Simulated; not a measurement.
System: C6H12BN, charge 0, multiplicity 1. SMILES: C=CB(C=C)N(C)C
Geometry: optimised at B3LYP-D3(BJ)/def2-TZVP.

Property: vertical triplet-singlet gap (E(triplet) - E(singlet); each state is the SCF solution reached for its spin), in kcal/mol. Correlated levels leave the core frozen unless marked. Open shells are spin-unrestricted. No spin-orbit coupling. No relativistic terms. 

| level | program | vertical triplet-singlet gap (kcal/mol) |
|---|---|---|
| SVWN5/def2-TZVPD | unnamed code | (withheld) |
| r2SCAN/def2-TZVPD | unnamed code | 83.2 |
| B3LYP/def2-TZVPD | unnamed code | 89.5 |
| PBE0/def2-TZVPD | unnamed code | 87.5 |
| BHLYP/def2-TZVPD | unnamed code | 87.8 |
| CAM-B3LYP/def2-TZVPD | unnamed code | 91.0 |
| wB97M-V/def2-TZVPD | unnamed code | 95.1 |
| B2PLYP/def2-TZVPD | unnamed code | (withheld) |
| SCS-MP2/aug-cc-pVDZ | unnamed code | (withheld) |

Task: Complete the blanks.

Result: 
- SVWN5/def2-TZVPD, vertical triplet-singlet gap (kcal/mol): 88.1
- B2PLYP/def2-TZVPD, vertical triplet-singlet gap (kcal/mol): 94.0
- SCS-MP2/aug-cc-pVDZ, vertical triplet-singlet gap (kcal/mol): 100.9
